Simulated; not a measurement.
Reaction (substitution at a C–N bond): `CN=C=S` + `C[SiH](S)S` → `CS[SiH](C)S` + `N=C=S`

Calculated with an electronic-structure code (gas phase, PBE0-D4/def2-TZVP geometries, no zero-point term in ΔE). CBS: MP2 limit from def2 TZ/QZ plus the TZ coupled-cluster correction, frozen cores. This one scheme is used for every species. Functionals use def2-TZVPP. One conformer a species, not always the lowest.

```
             level  ΔE (eV)
        r2SCAN0-D4    -0.05
RPA@PBE/def2-TZVPP    -0.07
```

(1) What does CCSD(T)/CBS give? (Estimate.)

Largest T1 diagnostic among the species: 0.019.

## Answers

(1) Computed: -0.07 eV. The listed levels differ from it by 0.02, 0.00 eV.

From r2SCAN to r2SCAN0 (25 % exact exchange), in def2-TZVPP and without D4, ΔE moves by +0.03 eV. The D4 term adds −0.07 eV with B3LYP and −0.04 eV with PBE0; it sums over pairs of atoms, weighted by their polarisabilities, and B3LYP, whose exchange is more repulsive, gets the larger term.

B3LYP here is the variant with VWN-RPA as its local correlation; programs differ in this.

CCSD(T)/CBS has its own doubt, a few kJ/mol and more with outer-core shells, so smaller differences from it don't rank the levels.

Wall times of runs on species here (4 to 13 atoms): PBE0-D4/def2-TZVPP single point (4 runs), 1.6 to 7 s each; PBE0-D4/def2-TZVP vibrational analysis (4 runs), 20 s to 4 min each. They ran on 2 to 4 threads of AMD EPYC 7R13 or Arm Neoverse V1. The hosts were shared, and the program was a development build.
